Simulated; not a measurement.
Program: an electronic-structure code. Geometries: PBE0-D4/def2-TZVP. ΔE: electronic, gas phase. CCSD(T)/CBS adds triple-zeta CCSD(T) − MP2 to the extrapolated MP2 energy (def2 sets, frozen cores). For Br outer-core shells are correlated without core-valence functions, which leaves a few kJ/mol of doubt a bond. Scalar relativity is left out up to krypton. One conformer a species, not always the lowest.

Reaction (formal exchange of groups at a B–C bond): `C=C(Br)BC` + `CB(O)[SiH3]` → `CBB(C)[SiH3]` + `C=C(O)Br`

`C=C(Br)BC`:

Z-matrix (Å, degrees):
```
C
B 1 1.548
H 1 1.102 2 105.7
H 1 1.092 2 113.5 3 115.3
H 1 1.091 2 114.5 3 -116.7
C 2 1.548 1 125.1 3 93.5
H 2 1.201 1 120.8 3 -84.0
Br 6 1.909 2 119.5 1 0.1
C 6 1.333 2 122.2 1 179.8
H 9 1.084 6 123.6 2 -179.2
H 9 1.085 6 118.5 2 0.7
```

`CB(O)[SiH3]`:

Cartesian coordinates in Å:
```
C 0.232 -1.354 -0.924
B 0.478 -0.235 0.141
O 1.619 -0.301 0.874
Si -0.855 1.286 0.439
H -0.710 -1.876 -0.721
H 0.113 -0.916 -1.921
H 1.039 -2.089 -0.958
H 1.717 0.411 1.511
H -0.383 2.223 1.504
H -2.189 0.767 0.857
H -1.060 2.084 -0.803
```

`CBB(C)[SiH3]`:

Z-matrix (Å, degrees):
```
C
B 1 1.567
H 1 1.091 2 116.1
H 1 1.095 2 111.6 3 -125.9
H 1 1.099 2 106.6 3 120.1
B 2 1.626 1 127.8 3 -0.7
H 2 1.210 1 116.4 3 172.8
Si 6 2.042 2 108.8 1 88.1
C 6 1.561 2 133.5 1 -89.9
H 8 1.492 6 109.4 2 118.9
H 8 1.493 6 108.9 2 -123.4
H 8 1.490 6 115.1 2 -2.5
H 9 1.103 6 103.8 2 88.9
H 9 1.092 6 114.6 2 -26.3
H 9 1.092 6 115.8 2 -155.5
```

`C=C(O)Br`:

Cartesian coordinates in Å:
```
C -0.430 -0.174 0.795
C -0.045 0.216 -0.412
O 1.123 -0.042 -1.022
Br -1.145 1.257 -1.527
H -1.399 0.095 1.184
H 0.229 -0.774 1.412
H 1.667 -0.576 -0.430
```

```csv
species,CCSD(T)/CBS(def2) energy (Eh)
`C=C(Br)BC`,-2715.86330
`CB(O)[SiH3]`,-431.35573
`CBB(C)[SiH3]`,-420.75655
`C=C(O)Br`,-2726.36773
```

Question: Work out ΔE.

Answer: ΔE = (-420.75655) + (-2726.36773) − (-2715.86330) − (-431.35573) = 0.09475 Eh = +2.58 eV.

Largest T1 diagnostic among the species: 0.013.

From PBE to PBE0 (25 % exact exchange), in def2-TZVPP and without D4, ΔE moves by +0.07 eV.

Wall-clock times of runs on species here (7 to 15 atoms): PBE0-D4/def2-TZVPP single point (4 runs), 2.5 to 3.9 s each; PBE0-D4/def2-TZVP relaxation (4 runs), 18 to 78 s each; PBE0-D4/def2-TZVP vibrational analysis (3 runs), 89 s to 3.1 min each; CCSD(T)/def2-TZVPP single point (4 runs), 74 s to 17 min each. They ran on 2 to 4 threads of various AMD EPYC, Arm Neoverse and Intel Xeon processors. The hosts were shared, so the times are rough. The program was a development build.
